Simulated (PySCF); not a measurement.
The group X on silaethenyl-X is varied. All species are isolated molecules in the gas phase. One relaxed conformer stands for each flexible species; it need not be the lowest. Strings in code marks are SMILES.

Method: PBE-D3(BJ)/def2-TZVP // PBE0-D3(BJ)/def2-TZVP run with PySCF. 

A: X = borono (`C=[SiH]B(O)O`)
B: X = cyanomethyl (`C=[SiH]CC#N`)
C: X = formyl (`C=[SiH]C=O` (C–Si–C–O torsion 0°))
D: X = methylamino
E: X = fluoromethyl (`C=[SiH]CF` (C–Si–C–F torsion 128°))
F: X = AlH2

Q: Pick the species with the highest HOMO–LUMO gap.

A: D (3.83 eV); next is B (3.72 eV).
